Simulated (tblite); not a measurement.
Compound: C7H10Si.
Structure used (GFN2-xTB), in Å, numbered top down from 1:
```xyz
18
C7H10Si angstrom
C     -0.4535    2.3232    1.4563
C     -0.1758    1.3457    0.8183
C      0.1079    0.1682    0.0672
C      1.2479    0.2528   -0.8509
C      2.1271    1.2451   -0.8833
Si    -0.1736   -1.5067    0.9973
C     -1.1546   -0.6339   -0.3464
C     -1.2725   -1.1415   -1.7652
H     -0.6818    3.1840    2.0103
H      1.3671   -0.5881   -1.5205
H      2.9596    1.2403   -1.5659
H      2.0407    2.0969   -0.2298
H     -0.6310   -1.4463    2.3707
H      0.6802   -2.6050    0.5827
H     -2.0604   -0.1200   -0.0343
H     -1.2717   -0.3087   -2.4694
H     -0.4576   -1.8118   -2.0279
H     -2.2067   -1.6878   -1.8853
```

Method: GFN2-xTB as coded in tblite; computed harmonic values from a numerical Hessian at the method's own geometry, unscaled. The method is semi-empirical: single wavenumbers can be off by several per cent or more. Modes of hydrogen on silicon can be 10 to 20 % off. One conformer, not necessarily the lowest.

Harmonic wavenumbers (cm⁻¹): 72.6, 103.6, 131.5, 175.6, 191.8, 238.1, 246.4, 332.3, 368.2, 390.4, 459.1, 478.5, 490.5, 511.1, 561.5, 623.7, 651.4, 683.1, 709.1, 729.4, 767.4, 863.7, 960.5, 997.2, 1008.0, 1019.5, 1083.9, 1096.8, 1183.2, 1250.7, 1302.9, 1323.7, 1410.2, 1413.0, 1498.5, 1505.2, 1675.8, 2261.8, 2362.8, 2389.6, 2994.1, 2998.7, 3019.2, 3031.2, 3061.3, 3103.7, 3129.0, 3393.8.

A = 2029, B = 1456, C = 1202 MHz; mass 122.055 u (most abundant isotopes); point group C1, symmetry number 1.

**Question.** Zero-point energy?

**Answer.** Half the sum of the wavenumbers: 30127 cm⁻¹ = 86.14 kcal/mol.

**Question.** Give the ideal-gas entropy at 298.15 K and 1 bar in the rigid-rotor, harmonic-oscillator model (classical rotation).

**Answer.** Translation 40.34, rotation 28.89, vibration 27.98: S = 97.2 cal/(mol K).

**Question.** And Cp and H(298.15 K) − H(0)?

**Answer.** Cp = 40.74 cal/(mol K), of which vibrations give 32.79 (their classical limit is 48 R = 95.4); H(298.15 K) − H(0) = 7.12 kcal/mol without the zero-point energy, 4.75 from vibrations.

**Question.** Blend soft modes into free rotors: weight 1/[1 + (100 cm⁻¹/ν̃)⁴] for the oscillator and the rest for a rotor with moment μB/(μ + B), μ = h/(8π²ν), B = 10⁻⁴⁴ kg m². What vibrational entropy results?

**Answer.** 26.94 cal/(mol K) in place of 27.98, which changes −T·S at 298.15 K by +0.31 kcal/mol.

**Question.** How do the functions run with temperature in this model?

**Answer.** 
```tsv
T (K)	S (cal/(mol K))	Cp (cal/(mol K))	H − H(0) (kcal/mol)	G − H(0) (kcal/mol)	ln q(vib)
50	56.7	11.8	0.46	-2.38	0.22
100	66.8	18.1	1.21	-5.48	1.08
373.15	107.1	47.7	10.44	-29.53	8.08
500	122.5	57.3	17.13	-44.11	11.49
750	148.4	70.3	33.20	-78.07	17.85
1000	169.9	79.0	51.94	-117.93	23.66
```

q(vib) and H(0) count from the zero-point level.

**Question.** What must be added to the electronic energy to get the Gibbs energy at 298.15 K and 1 bar?

**Answer.** ZPE + [H(298.15 K) − H(0)] − T·S = 86.14 + 7.12 − 28.98 = 64.28 kcal/mol.

**Question.** Which modes carry the vibrational entropy at 298.15 K?

**Answer.** 72.6 cm⁻¹: 4.08; 103.6 cm⁻¹: 3.39; 131.5 cm⁻¹: 2.92; 175.6 cm⁻¹: 2.37; 191.8 cm⁻¹: 2.21; 238.1 cm⁻¹: 1.82 cal/(mol K); the other 42 give 11.18 together.

Hindered rotation and anharmonicity are outside this model. Other conformers, if any are populated, would add a mixing term that is left out. The structure is chiral; the term R ln 2 for an equal mix with its mirror image is left out.

The GFN2-xTB harmonic vibrations run behind this (18 atoms in its input) took 1.1 s of wall time on one thread of Arm Neoverse N1. The host was shared with other jobs.
